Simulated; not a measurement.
Results of a calculation; reference values are marked as such.
Excited configurations of the mendelevium ion Md3+: one electron is placed in a higher orbital outside [Rn] 5f11. The ground configuration is [Rn] 5f12. Code: a radial shooting solver on a logarithmic mesh with Libxc functionals. Model: non-relativistic Kohn-Sham, BLYP, spin-polarised, spherical densities, point nucleus; open shells are filled with parallel spins first (spin-orbit coupling, left out, can overturn this in heavy ions); relativity is left out, which matters for an element this heavy. Excitation = E - E(ground); binding = E(ion) - E, where the ion is the core of charge +4; n* = 4/sqrt(2 binding) in atomic units, and the quantum defect is n - n*.

| outer orbital | excitation (eV) | binding (eV) | n* | quantum defect | eigenvalue (eV) | <r> (bohr) |
|---|---|---|---|---|---|---|
| 6d | 20.361 | 32.025 | 2.607 | 3.393 | -26.954 | 2.149 |
| 6f | 37.850 | 14.536 | 3.870 | 2.130 | -12.051 | 4.107 |
| 7s | 25.480 | 26.906 | 2.844 | 4.156 | -23.670 | 3.213 |
| 7p | 30.099 | 22.287 | 3.125 | 3.875 | -19.509 | 3.631 |
| 7d | 36.825 | 15.561 | 3.740 | 3.260 | -13.635 | 4.743 |
| 7f | 42.792 | 9.594 | 4.763 | 2.237 | -8.303 | 7.259 |

The Delta-SCF ionisation energy is 52.386 eV (NIST Atomic Spectra Database: 40.0 eV, semi-empirical). Self-interaction in the functional shifts the binding energies and quantum defects, so they are the method's values and not measured ones. Relativity is left out here, which matters for elements this heavy. Open shells are spherical and high-spin; term and fine-structure splittings are not resolved.

Time and hardware: 8 timed runs behind this took 0.28 to 0.37 s of wall time each (median 0.3 s), on one thread (processor not recorded).
